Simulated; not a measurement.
`[SiH3]C1O[SiH2]O1` + `CB[SiH2][AlH2]` → `[AlH2][SiH2]BC[SiH3]` + `C1O[SiH2]O1`  (formal exchange of groups at the Si–C bond)

Calculated with an electronic-structure code (gas phase, PBE0-D4/def2-TZVP geometries, no zero-point term in ΔE). CBS: MP2 limit from def2 TZ/QZ plus the TZ coupled-cluster correction, frozen cores. Functionals use def2-TZVPP. B3LYP here is the variant with VWN-RPA as its local correlation; programs differ in this. Each species was taken in one conformer, which may not be the lowest.

`[SiH3]C1O[SiH2]O1`:

Cartesian coordinates in Å:
```
Si -1.571 0.498 -0.662
C -0.058 0.495 0.498
O 1.175 0.651 -0.238
Si 1.637 -0.842 0.336
O 0.153 -0.806 1.090
H -1.681 1.824 -1.322
H -2.798 0.231 0.130
H -1.363 -0.569 -1.673
H -0.109 1.253 1.291
H 2.812 -0.840 1.243
H 1.804 -1.896 -0.692
```

`CB[SiH2][AlH2]`:

```xyz
12

C     1.378    1.119   -0.957
B     0.669   -0.263   -0.885
Si   -1.231   -0.497   -0.334
Al   -1.017   -0.783    2.103
H     2.399    1.101   -0.564
H     0.833    1.963   -0.532
H     1.493    1.322   -2.034
H     1.313   -1.250   -1.118
H    -2.075    0.713   -0.569
H    -1.912   -1.691   -0.912
H    -1.049   -2.223    2.774
H    -0.801    0.490    3.030
```

`[AlH2][SiH2]BC[SiH3]`:

Cartesian coordinates in Å:
```
Al -0.647 3.253 -0.186
Si -0.513 1.172 1.117
B 0.790 0.078 0.073
C 0.355 -0.949 -0.983
Si 0.256 -2.602 -0.054
H 0.200 4.539 0.208
H -1.561 3.307 -1.486
H -0.072 1.479 2.509
H -1.878 0.567 1.163
H 1.962 0.246 0.271
H 1.078 -1.124 -1.787
H -0.649 -0.816 -1.397
H -0.833 -2.566 0.955
H -0.027 -3.682 -1.036
H 1.538 -2.904 0.633
```

`C1O[SiH2]O1`:

```xyz
8

C    -0.757    0.632    0.472
O     0.138   -0.311    1.068
Si    0.734   -0.612   -0.458
O    -0.396    0.526   -0.907
H    -1.799    0.337    0.629
H    -0.572    1.642    0.850
H     2.150   -0.230   -0.679
H     0.502   -1.983   -0.976
```

```csv
level,ΔE (kJ/mol)
PBE0-D4,-41.0
ωB97X-V,-37.4
ωB97M-V,-38.4
PBE0,-40.3
B3LYP,-33.6
CCSD(T)/def2-TZVPP,-40.9
HF/CBS(def2),-38.9
MP2/CBS(def2),-43.4
```

(1) What does CCSD(T)/CBS give? (An estimate is asked.)

Largest T1 diagnostic among the species: 0.014.

Results:

(1) The calculation gave: -39.7 kJ/mol. The listed levels differ from it by -1.3, 2.3, 1.3, -0.6, 6.1, -1.2, 0.8, -3.7 kJ/mol.

From PBE to PBE0 (25 % exact exchange), in def2-TZVPP and without D4, ΔE moves by −4.3 kJ/mol.

CCSD(T)/CBS has its own doubt, a few kJ/mol and more with outer-core shells, so smaller differences from it don't rank the levels.

Wall times of runs on species here (8 to 15 atoms): PBE0-D4/def2-TZVPP single point (4 runs), 2.1 to 5.5 s each on 2 to 4 threads; wB97X-V/def2-TZVPP single point (4 runs), 6.5 to 15 s each on 2 to 4 threads; B97M-V/def2-TZVPP single point (2 runs), 8.5 to 17 s each on 2 threads; PBE0-D4/def2-TZVP relaxation (4 runs), 14 s to 1.7 min each on 2 to 4 threads; PBE0-D4/def2-TZVP vibrational analysis (2 runs), 49 s to 4.4 min each on 2 threads; CCSD(T)/def2-TZVPP single point (4 runs), 17 s to 17 min each on 2 to 4 threads. They ran on Arm Neoverse V1 or Arm Neoverse V2. The hosts were shared, and the program was a development build.
